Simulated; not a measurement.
`BSC(O)OC` + H₂S → `COC(O)S` + `BS`  (substitution at a C–S bond)

Computed with an electronic-structure code on PBE0-D4/def2-TZVP structures; ΔE is electronic, products minus reactants. CCSD(T)/CBS is the MP2 limit (def2-TZVPP, def2-QZVPP) plus CCSD(T) − MP2 in def2-TZVPP, frozen cores. This one scheme is used for every species. Functionals use def2-TZVPP. B3LYP here is the variant with VWN-RPA as its local correlation; programs differ in this. Each species was taken in one conformer, which may not be the lowest.

`BSC(O)OC`:

Cartesian coordinates in Å:
```
B -0.009 2.362 -0.035
S -0.148 1.085 1.156
C 0.767 -0.350 0.366
O 1.890 -0.664 1.078
O -0.050 -1.458 0.303
C -1.094 -1.370 -0.642
H 0.547 2.164 -1.074
H -0.497 3.414 0.238
H 1.076 0.003 -0.624
H 1.620 -1.100 1.894
H -1.594 -2.337 -0.647
H -0.698 -1.161 -1.643
H -1.812 -0.589 -0.371
```

H₂S:

Z-matrix (Å, degrees):
```
S
H 1 1.341
H 1 1.341 2 92.3
```

`COC(O)S`:

Cartesian coordinates in Å:
```
C -0.173 -1.471 0.700
O 0.624 -0.587 -0.064
C 0.172 0.709 -0.042
O -1.069 0.756 -0.684
S 1.404 1.800 -0.811
H -0.256 -1.122 1.737
H 0.334 -2.435 0.688
H -1.174 -1.575 0.275
H 0.085 1.075 0.996
H -1.313 1.679 -0.797
H 1.365 1.171 -1.998
```

`BS`:

```xyz
5

B     0.006   -0.123   -0.566
S    -0.503   -0.369    1.105
H    -0.454   -0.879   -1.365
H     0.762    0.746   -0.864
H     0.189    0.625    1.690
```

```csv
level,ΔE (kJ/mol)
B3LYP-D4,13.2
SCS-MP2/def2-TZVPP,8.9
```

(1) What does CCSD(T)/CBS give? (An estimate is asked.)

Largest T1 diagnostic among the species: 0.015.

Answers

(1) The calculation gave: +11.6 kJ/mol. The listed levels differ from it by 1.6, -2.7 kJ/mol.

The D4 term adds +4.8 kJ/mol with B3LYP and +2.9 kJ/mol with PBE0; it sums over pairs of atoms, weighted by their polarisabilities, and B3LYP, whose exchange is more repulsive, gets the larger term. In def2-TZVPP, CCSD(T) changes the Hartree–Fock value by +10.1 kJ/mol (the triples alone add +2.6 kJ/mol) and MP2 changes it by +10.8 kJ/mol.

CCSD(T)/CBS has its own doubt, a few kJ/mol and more with outer-core shells, so smaller differences from it don't rank the levels.

Wall times of runs on species here (3 to 13 atoms): PBE0-D4/def2-TZVPP single point (4 runs), 0.25 to 4 s each on 2 to 4 threads, plus one NVIDIA H100 GPU for one of the runs; PBE0-D4/def2-TZVP vibrational analysis (2 runs), 2.9 to 8 s each on 2 threads; MP2/def2-QZVPP single point (2 runs), 6.5 to 12 s each on 2 to 4 threads, plus one NVIDIA H100 GPU for one of the runs; CCSD(T)/def2-QZVPP single point (2 runs), 8 to 12 s each on 2 threads. They ran on AMD EPYC 7R13 or Intel Xeon 6975P-C (where recorded). Some hosts and some GPUs were shared with other jobs. The program was a development build.
